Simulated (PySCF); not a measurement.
Method: PBE-D3(BJ)/def2-TZVP // B3LYP-D3(BJ)/def2-TZVP in PySCF.

```python
import json, numpy as np
from pyscf import gto, dft
from fastk import lowrank_exchange
atoms = """
C     -0.813721     0.196934     0.212425
O      0.095625    -0.679980    -0.512133
C      1.346975    -0.440819    -0.339059
N      2.479350    -0.253198    -0.205745
H     -0.660933     1.225374    -0.110488
H     -0.638137     0.098182     1.282343
H     -1.809157    -0.146492    -0.049205
"""
def scf(charge, spin, dm0=None):
    mol = gto.M(atom=atoms, basis='def2-tzvp', ecp={}, charge=charge, spin=spin, verbose=4, max_memory=3780)
    mf = dft.KS(mol, xc='pbe').density_fit(auxbasis="def2-universal-jkfit")
    mf.disp = 'd3bj'
    mf.grids.level = 3
    mf.conv_tol = 1e-8
    mf.max_cycle = 60
    mf.kernel(dm0)
    if not mf.converged:
        mf = mf.newton().run(mf.mo_coeff, mf.mo_occ).undo_soscf()
    return mf
mf = scf(0, 0)
lowrank_exchange(mf)  # same exchange matrices as the stock routine, built faster for response steps
e, occ = np.ravel(mf.mo_energy), np.ravel(mf.mo_occ)
ev = 27.211386245988
occupied, empty = np.sort(e[occ > 0]) * ev, np.sort(e[occ == 0]) * ev
print("highest occupied levels (eV):", np.round(occupied[-6:], 3))
print("lowest empty levels (eV):", np.round(empty[:6], 3))
res = dict(converged=bool(mf.converged), energy=mf.e_tot, dispersion=float(mf.get_dispersion()) if mf.do_disp() else 0.0, nlc=bool(mf.do_nlc()), nao=mf.mol.nao, cycles=mf.cycles,
           occupied=occupied[-8:].tolist(), empty=empty[:8].tolist(), dipole=mf.dip_moment().tolist(), s2=float(mf.spin_square()[0]),
           mulliken=mf.mulliken_pop(verbose=3)[1].tolist(), meta_lowdin=mf.mulliken_meta(verbose=3)[1].tolist())
mf.grids = dft.gen_grid.Grids(mf.mol).set(level=1).build()  # coarser grid for the response steps
for singlet, n in ((True, 6), (False, 3)):
    td = mf.TDA(); td.singlet = singlet; td.nstates = n; td.conv_tol = 1e-4; td.kernel(); td.analyze(verbose=3)
    res["singlets" if singlet else "triplets"] = dict(e=(td.e * ev).tolist(), converged=np.ravel(td.converged).tolist(), f=td.oscillator_strength().tolist() if singlet else None)
dm = mf.make_rdm1()
res["vertical"] = []
for charge, spin in [(1, 1)]:
    ion = scf(charge, spin, np.array([dm / 2, dm / 2]) if dm.ndim == 2 else dm.sum(0))
    res["vertical"].append(dict(charge=charge, spin=spin, energy=ion.e_tot, converged=bool(ion.converged), s2=float(ion.spin_square()[0]), homo=float(np.ravel(ion.mo_energy)[np.ravel(ion.mo_occ) > 0].max() * ev)))
json.dump(res, open("result.json", "w"))
```

Output (fastk is a local helper that only speeds up exchange builds; the second block of atomic charges is the meta-Löwdin one):

```
nuclear repulsion = 105.6211729183
number of shells = 56
number of NR pGTOs = 208
number of NR cGTOs = 142
basis = def2-tzvp
ecp = {}

******** <class 'pyscf.df.df_jk.DFRKS'> ********
method = DFRKS
initial guess = minao
damping factor = 0
level_shift factor = 0
DIIS = <class 'pyscf.scf.diis.CDIIS'>
diis_start_cycle = 1
diis_space = 8
diis_damp = 0
SCF conv_tol = 1e-08
SCF conv_tol_grad = None
SCF max_cycles = 60
direct_scf = False
XC library pyscf.dft.libxc version 7.1.2
    S. Lehtola, C. Steigemann, M. J. T. Oliveira, and M. A. L. Marques,  SoftwareX 7, 1–5 (2018)
XC functionals = pbe
    J. P. Perdew, K. Burke, and M. Ernzerhof,  Phys. Rev. Lett. 77, 3865 (1996)
    J. P. Perdew, K. Burke, and M. Ernzerhof,  Phys. Rev. Lett. 78, 1396 (1997)
    J. P. Perdew, K. Burke, and M. Ernzerhof,  Phys. Rev. Lett. 77, 3865 (1996)
    J. P. Perdew, K. Burke, and M. Ernzerhof,  Phys. Rev. Lett. 78, 1396 (1997)
radial grids:
    Treutler-Ahlrichs [JCP 102, 346 (1995); DOI:10.1063/1.469408] (M4) radial grids

becke partition: Becke, JCP 88, 2547 (1988); DOI:10.1063/1.454033
grids dens level: 3
symmetrized grids: False
small_rho_cutoff = 0
Initial guess from minao.
tot grids = 85648
Calc dispersion correction with DFTD3.
Parameters: xc=pbe, version=d3bj, atm=False
init E= -208.210241764064
  HOMO = -0.33091080929729  LUMO = -0.0491366484952671  gap/eV = 7.66747
cycle= 1 E= -207.705218366424  delta_E= 0.505  |g|= 0.641  |ddm|= 2.15
  HOMO = -0.185544028922454  LUMO = -0.0103334094729277  gap/eV = 4.76772
cycle= 2 E= -207.306173365921  delta_E= 0.399  |g|= 1.47  |ddm|= 1.39
  HOMO = -0.242309236524346  LUMO = -0.00456845815438882  gap/eV = 6.46926
cycle= 3 E= -207.751412605418  delta_E= -0.445  |g|= 0.421  |ddm|=  1.1
  HOMO = -0.260027929717172  LUMO = -0.0228765732103887  gap/eV = 6.45322
cycle= 4 E= -207.786340234276  delta_E= -0.0349  |g|= 0.107  |ddm|= 0.257
  HOMO = -0.264018812078962  LUMO = -0.0247765467799995  gap/eV = 6.51011
cycle= 5 E= -207.788239994168  delta_E= -0.0019  |g|= 0.0305  |ddm|= 0.0705
  HOMO = -0.260820225708283  LUMO = -0.0222061547196974  gap/eV = 6.49302
cycle= 6 E= -207.788432434599  delta_E= -0.000192  |g|= 0.00613  |ddm|= 0.0244
  HOMO = -0.260900200461613  LUMO = -0.022580898545309  gap/eV = 6.48500
cycle= 7 E= -207.788439826748  delta_E= -7.39e-06  |g|= 0.00199  |ddm|= 0.00418
  HOMO = -0.261046227586458  LUMO = -0.0225641008183567  gap/eV = 6.48943
cycle= 8 E= -207.788440704744  delta_E= -8.78e-07  |g|= 0.000479  |ddm|= 0.00153
  HOMO = -0.260980631413897  LUMO = -0.0225464428539924  gap/eV = 6.48812
cycle= 9 E= -207.788440761193  delta_E= -5.64e-08  |g|= 5.39e-05  |ddm|= 0.000455
  HOMO = -0.260984200115672  LUMO = -0.022547985286884  gap/eV = 6.48818
cycle= 10 E= -207.78844076187  delta_E= -6.77e-10  |g|= 1.42e-05  |ddm|= 6.08e-05
  HOMO = -0.260984145644731  LUMO = -0.0225485119633704  gap/eV = 6.48816
Extra cycle  E= -207.788440761862  delta_E= 8.19e-12  |g|= 1.63e-05  |ddm|= 2.31e-05
converged SCF energy = -207.788440761862
highest occupied levels (eV): [-12.602 -10.273  -9.944  -8.563  -7.893  -7.102]
lowest empty levels (eV): [-0.614 -0.181  0.674  1.053  1.693  2.406]
Calc dispersion correction with DFTD3.
Parameters: xc=pbe, version=d3bj, atm=False
Dipole moment(X, Y, Z, Debye): -4.44211,  0.76232,  0.68961
 ** Mulliken atomic charges  **
charge of    0C =     -0.20002
charge of    1O =     -0.16531
charge of    2C =     -0.03911
charge of    3N =     -0.04150
charge of    4H =      0.14758
charge of    5H =      0.14759
charge of    6H =      0.15078
 ** Mulliken atomic charges  **
charge of    0C =     -0.13642
charge of    1O =     -0.25587
charge of    2C =      0.25790
charge of    3N =     -0.28931
charge of    4H =      0.13663
charge of    5H =      0.13663
charge of    6H =      0.15043
tot grids = 28080

******** <class 'pyscf.tdscf.rks.TDA'> for <class 'pyscf.df.df_jk.DFRKS'> ********
nstates = 6 singlet
deg_eia_thresh = 1.000e-03
wfnsym = None
conv_tol = 0.0001
eigh lindep = 1e-12
eigh level_shift = 0
eigh max_cycle = 100

Excitation energies (eV)
[6.68212479 6.99471075 7.51341235 7.92205765 8.06395144 8.22092361]

** Singlet excitation energies and oscillator strengths **
Excited State   1:      6.68212 eV    185.55 nm  f=0.0112
Excited State   2:      6.99471 eV    177.25 nm  f=0.0111
Excited State   3:      7.51341 eV    165.02 nm  f=0.0072
Excited State   4:      7.92206 eV    156.51 nm  f=0.0038
Excited State   5:      8.06395 eV    153.75 nm  f=0.0110
Excited State   6:      8.22092 eV    150.82 nm  f=0.0077

******** <class 'pyscf.tdscf.rks.TDA'> for <class 'pyscf.df.df_jk.DFRKS'> ********
nstates = 3 triplet
deg_eia_thresh = 1.000e-03
wfnsym = None
conv_tol = 0.0001
eigh lindep = 1e-12
eigh level_shift = 0
eigh max_cycle = 100

Excitation energies (eV)
[6.24707688 6.57600694 6.64229692]

** Triplet excitation energies and oscillator strengths **
Excited State   1:      6.24708 eV    198.47 nm  f=0.0000
Excited State   2:      6.57601 eV    188.54 nm  f=0.0000
Excited State   3:      6.64230 eV    186.66 nm  f=0.0000

nuclear repulsion = 105.6211729183
number of shells = 56
number of NR pGTOs = 208
number of NR cGTOs = 142
basis = def2-tzvp
ecp = {}

******** <class 'pyscf.df.df_jk.DFUKS'> ********
method = DFUKS
initial guess = minao
damping factor = 0
level_shift factor = 0
DIIS = <class 'pyscf.scf.diis.CDIIS'>
diis_start_cycle = 1
diis_space = 8
diis_damp = 0
SCF conv_tol = 1e-08
SCF conv_tol_grad = None
SCF max_cycles = 60
direct_scf = False
number electrons alpha = 15  beta = 14
XC library pyscf.dft.libxc version 7.1.2
    S. Lehtola, C. Steigemann, M. J. T. Oliveira, and M. A. L. Marques,  SoftwareX 7, 1–5 (2018)
XC functionals = pbe
    J. P. Perdew, K. Burke, and M. Ernzerhof,  Phys. Rev. Lett. 77, 3865 (1996)
    J. P. Perdew, K. Burke, and M. Ernzerhof,  Phys. Rev. Lett. 78, 1396 (1997)
    J. P. Perdew, K. Burke, and M. Ernzerhof,  Phys. Rev. Lett. 77, 3865 (1996)
    J. P. Perdew, K. Burke, and M. Ernzerhof,  Phys. Rev. Lett. 78, 1396 (1997)
radial grids:
    Treutler-Ahlrichs [JCP 102, 346 (1995); DOI:10.1063/1.469408] (M4) radial grids

becke partition: Becke, JCP 88, 2547 (1988); DOI:10.1063/1.454033
grids dens level: 3
symmetrized grids: False
small_rho_cutoff = 0
tot grids = 85648
Calc dispersion correction with DFTD3.
Parameters: xc=pbe, version=d3bj, atm=False
init E= -207.788440761862
  alpha nocc = 15  HOMO = -0.260983970326173  LUMO = -0.0225475120474649
  beta  nocc = 14  HOMO = -0.290053075713061  LUMO = -0.260983970326169

WARN: HOMO -0.260983970326173 >= LUMO -0.260983970326169

cycle= 1 E= -207.333959381749  delta_E= 0.454  |g|= 0.303  |ddm|= 0.486
  alpha nocc = 15  HOMO = -0.616691536646436  LUMO = -0.373562997165489
  beta  nocc = 14  HOMO = -0.615760227413742  LUMO = -0.604932713110695
  HOMO = -0.615760227414  LUMO = -0.604932713111  gap/eV = 0.29463
cycle= 2 E= -207.078992967481  delta_E= 0.255  |g|= 0.716  |ddm|= 0.741
  alpha nocc = 15  HOMO = -0.595499087153856  LUMO = -0.303401178317312
  beta  nocc = 14  HOMO = -0.589160177446594  LUMO = -0.557357552410927
  HOMO = -0.589160177447  LUMO = -0.557357552411  gap/eV = 0.86539
cycle= 3 E= -207.350709644747  delta_E= -0.272  |g|= 0.26  |ddm|= 0.559
  alpha nocc = 15  HOMO = -0.584133703523189  LUMO = -0.2872721208436
  beta  nocc = 14  HOMO = -0.586006498924856  LUMO = -0.544017411998581
  HOMO = -0.584133703523  LUMO = -0.544017411999  gap/eV = 1.09162
cycle= 4 E= -207.380849324167  delta_E= -0.0301  |g|= 0.13  |ddm|= 0.178
  alpha nocc = 15  HOMO = -0.582074450071545  LUMO = -0.279638229662915
  beta  nocc = 14  HOMO = -0.579165849461986  LUMO = -0.539883817270102
  HOMO = -0.579165849462  LUMO = -0.53988381727  gap/eV = 1.06892
cycle= 5 E= -207.386575160026  delta_E= -0.00573  |g|= 0.0427  |ddm|= 0.0742
  alpha nocc = 15  HOMO = -0.583631405239911  LUMO = -0.283009254939319
  beta  nocc = 14  HOMO = -0.582731735536268  LUMO = -0.539870995647796
  HOMO = -0.582731735536  LUMO = -0.539870995648  gap/eV = 1.16630
cycle= 6 E= -207.387311234012  delta_E= -0.000736  |g|= 0.02  |ddm|= 0.0415
  alpha nocc = 15  HOMO = -0.584104898998975  LUMO = -0.281650507384143
  beta  nocc = 14  HOMO = -0.581109273958105  LUMO = -0.539207685000893
  HOMO = -0.581109273958  LUMO = -0.539207685001  gap/eV = 1.14020
cycle= 7 E= -207.387525748171  delta_E= -0.000215  |g|= 0.00965  |ddm|= 0.0195
  alpha nocc = 15  HOMO = -0.58447798219073  LUMO = -0.282083942031679
  beta  nocc = 14  HOMO = -0.581451126649559  LUMO = -0.539226119495108
  HOMO = -0.58145112665  LUMO = -0.539226119495  gap/eV = 1.14900
cycle= 8 E= -207.387569333194  delta_E= -4.36e-05  |g|= 0.00208  |ddm|= 0.00578
  alpha nocc = 15  HOMO = -0.584754432645696  LUMO = -0.282322430238423
  beta  nocc = 14  HOMO = -0.581653782935361  LUMO = -0.539279737287881
  HOMO = -0.581653782935  LUMO = -0.539279737288  gap/eV = 1.15306
cycle= 9 E= -207.38757262785  delta_E= -3.29e-06  |g|= 0.000412  |ddm|= 0.00205
  alpha nocc = 15  HOMO = -0.584784784928536  LUMO = -0.282329880558308
  beta  nocc = 14  HOMO = -0.581646175329725  LUMO = -0.539258334296427
  HOMO = -0.58164617533  LUMO = -0.539258334296  gap/eV = 1.15343
cycle= 10 E= -207.387572785128  delta_E= -1.57e-07  |g|= 0.000199  |ddm|= 0.000572
  alpha nocc = 15  HOMO = -0.58476961990629  LUMO = -0.282311849506815
  beta  nocc = 14  HOMO = -0.581611207047645  LUMO = -0.539233269688197
  HOMO = -0.581611207048  LUMO = -0.539233269688  gap/eV = 1.15316
cycle= 11 E= -207.387572820605  delta_E= -3.55e-08  |g|= 5.89e-05  |ddm|= 0.000216
  alpha nocc = 15  HOMO = -0.584786889521427  LUMO = -0.282325798177688
  beta  nocc = 14  HOMO = -0.581620656848647  LUMO = -0.539245014454721
  HOMO = -0.581620656849  LUMO = -0.539245014455  gap/eV = 1.15310
cycle= 12 E= -207.38757282321  delta_E= -2.6e-09  |g|= 4.54e-05  |ddm|= 8.9e-05
  alpha nocc = 15  HOMO = -0.584777958124794  LUMO = -0.28232070559795
  beta  nocc = 14  HOMO = -0.58161782704576  LUMO = -0.539238193242156
  HOMO = -0.581617827046  LUMO = -0.539238193242  gap/eV = 1.15321
Extra cycle  E= -207.387572813362  delta_E= 9.85e-09  |g|= 0.000151  |ddm|= 0.000102
converged SCF energy = -207.387572813362  <S^2> = 0.75504463  2S+1 = 2.0050383
```

Cost: around 60 core-seconds (rough).
